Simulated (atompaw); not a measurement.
# Plane-wave convergence, PAW (atompaw) potential for actinium

* Element: Ac
* Generator: atompaw 4.2.0.5
* Type: PAW
* Functional: PBEsol
* Relativity: scalar-relativistic
* Frozen core: [Xe] 4f14 5d10
* Valence charge: 11
* Reference configuration: 5f0 6s2 6p6 6d1 7s1 7p0 (charge +1)
* Partial waves: 6s (bound): rc 2.30 bohr; 7s (bound): rc 2.70 bohr; 6p (bound): rc 3.00 bohr; 7p (bound, empty): rc 3.00 bohr; 6d (bound): rc 3.00 bohr; 6d channel at -0.1 Ry: rc 3.00 bohr; 5f (bound, empty): rc 3.00 bohr; 5f channel at 0.05 Ry: rc 3.00 bohr
* Local potential: vpsmatchnc scheme with l = 4 at -0.5 Ry, radius 2.20 bohr
* Core correction: smooth core density matched at 2.40 bohr
* Augmentation charge: sinc compensation charge, radius 2.75 bohr; PAW radius 3.00 bohr; waves and projectors: custom polynom vanderbiltortho

The pseudo-atom Hamiltonian at the reference potential is diagonalised in spherical Bessel functions j_l(qr) that vanish at 20 bohr, with q² up to the cutoff. All-electron valence levels (Ry): 6s -3.4140, 7s -0.6401, 6p -1.9043, 7p -0.3760, 6d -0.5495, 5f -0.4145.

Problem. How do the lowest levels (Ry) of each channel move with the cutoff, and are there ghosts?

Solution.

```csv
cutoff (Ry),s #1,s #2,s #3,s #4,p #1,p #2,p #3,p #4,d #1,f #1,Σ f·Δε (mRy)
8,-3.4135,-0.6400,-0.1987,-0.0519,-1.9033,-0.3757,-0.1237,0.0104,-0.5490,-0.2957,7.2
10,-3.4139,-0.6400,-0.1988,-0.0519,-1.9036,-0.3758,-0.1238,0.0104,-0.5494,-0.3941,4.2
12,-3.4139,-0.6401,-0.1988,-0.0519,-1.9039,-0.3759,-0.1238,0.0104,-0.5494,-0.4120,2.8
15,-3.4139,-0.6401,-0.1988,-0.0520,-1.9042,-0.3760,-0.1238,0.0104,-0.5495,-0.4131,0.5
18,-3.4140,-2.9844,-0.6401,-0.1987,-1.9042,-0.3760,-0.1238,0.0104,-0.5495,-0.4137,0.2
21,-5.4714,-3.4139,-0.6401,-0.1987,-1.9042,-0.3760,-0.1238,0.0104,-0.5495,-0.4142,0.2
400,-12.7331,-3.4140,-0.6401,-0.1987,-1.9043,-1.6386,-0.3760,-0.1238,-0.5495,-0.4145,0.0
```

Result: ghost states, extra bound levels that the all-electron valence spectrum of the same l lacks: s at -173.2 eV, p at -22.3 eV (a true bound ghost makes a file unfit for plane-wave use); 10 mRy is reached at 8 Ry and 1 mRy at 15 Ry.

The cutoffs count occupied waves only; the empty 5f level needs 12 Ry at the loose tolerance.

The atompaw run behind this took 13 s of wall time on one thread (processor not recorded).
